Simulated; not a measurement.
Results of a calculation; reference values are marked as such.
The sulfur ion S4+, 12 electrons, occupied as [He] 2s1 2p6 3s2 3p1 (not the ground configuration). Level of theory: non-relativistic Kohn-Sham, r2SCAN, spin-polarised, spherical densities, point nucleus; open shells are filled with parallel spins first; meta-GGA in the generalised Kohn-Sham scheme (a radial shooting solver on a logarithmic mesh with Libxc functionals).

Unscreened Slater integrals over Kohn-Sham orbitals (eV). They are taken over the spin-up orbitals.

\begin{tabular}{lr}
integral & value \\ \hline
F0(3p,3p) & 16.545 \\
F2(3p,3p) & 8.5207 \\
F0(3p,3s) & 16.959 \\
G1(3p,3s) & 11.442 \\
F0(3p,2p) & 22.176 \\
F2(3p,2p) & 4.4183 \\
G0(3p,2p) & 1.7961 \\
G2(3p,2p) & 1.8368 \\
F0(3p,2s) & 21.837 \\
G1(3p,2s) & 1.3873 \\
F0(3s,3s) & 17.417 \\
F0(3s,2p) & 22.897 \\
G1(3s,2p) & 1.9044 \\
F0(3s,2s) & 22.645 \\
G0(3s,2s) & 1.5211 \\
F0(2p,2p) & 58.348 \\
F2(2p,2p) & 27.234 \\
F0(2p,2s) & 54.943 \\
G1(2p,2s) & 32.474 \\
F0(2s,2s) & 52.694 \\
\end{tabular}

Derived for the open shells (J is the average intra-shell exchange parameter used in DFT+U). 3p: J = F2/5 = 1.704 eV.

Timing: the calculation behind this took 0.1 s of wall time on one thread (processor not recorded).
